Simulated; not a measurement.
Results at the PBE0-D4/def2-TZVP geometry: zero-point energy (PBE0-D4/def2-TZVP) 94.7 kJ/mol; HOMO energy (B3LYP/def2-TZVPP) -6.57 eV; LUMO energy (PBE/def2-TZVPP) -2.29 eV.

Each molecule was computed in one conformer, which needn't be the lowest.

Which molecule gave them?
A. `S[SiH](Cl)[O][GaH2]`
B. `O[Si]1(Cl)C=N1`
C. `C=NB[SeH]`
D. `N=C(F)CCl`

B. The others give `S[SiH](Cl)[O][GaH2]`: 101.7, -7.43, -2.48; `C=NB[SeH]`: 136.2, -6.43, -2.34; `N=C(F)CCl`: 139.6, -8.58, -1.26.

B3LYP here is the variant with VWN-RPA as its local correlation; programs differ in this.

Wall-clock times of runs on species here: PBE0-D4/def2-TZVP vibrational analysis (4 runs), 97 s to 2.6 min each. They ran on 2 to 4 threads of various Arm Neoverse and Intel Xeon processors. Shared hosts; development build.
